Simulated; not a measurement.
Consider the ligand exchange at the Si–C bond: `CO[SiH](F)C#N` + NH₃ → `CO[SiH](N)F` + `C#N`.

Calculated with an electronic-structure code (gas phase, PBE0-D4/def2-TZVP geometries, no zero-point term in ΔE). CBS: MP2 limit from def2 TZ/QZ plus the TZ coupled-cluster correction, frozen cores. This one scheme is used for every species. DFT in def2-TZVPP. B3LYP here is the variant with VWN-RPA as its local correlation; programs differ in this. One conformer a species, not always the lowest.

```
   level  ΔE (eV)
B3LYP-D4    -0.30
BHLYP-D4    -0.34
```

Question: What does CCSD(T)/CBS give? (An estimate is asked.)

Answer: the program gave: -0.31 eV. The listed levels differ from it by 0.01, -0.03 eV.

Largest T1 diagnostic among the species: 0.014.

In def2-TZVPP, CCSD(T) changes the Hartree–Fock value by +0.06 eV (the triples alone add +0.02 eV) and MP2 changes it by +0.07 eV. Leaving LDA and LC-ωPBE aside and taking each functional with its dispersion term where it has one, the values, not all of them listed here, spread over 0.10 eV, from CAM-B3LYP-D4 to revPBE-D4. LDA lies −0.11 eV from PBE without D4.

CCSD(T)/CBS has its own doubt, a few kJ/mol and more with outer-core shells, so smaller differences from it don't rank the levels.

Wall-clock times of runs on species here (3 to 11 atoms): PBE0-D4/def2-TZVPP single point (4 runs), 0.3 to 3.1 s each; PBE0-D4/def2-TZVP vibrational analysis (4 runs), 3.6 s to 2.8 min each. They ran on 2 to 4 threads of AMD EPYC 7R13 or Arm Neoverse V1 (where recorded). Some hosts were shared, so the times are rough. The program was a development build.
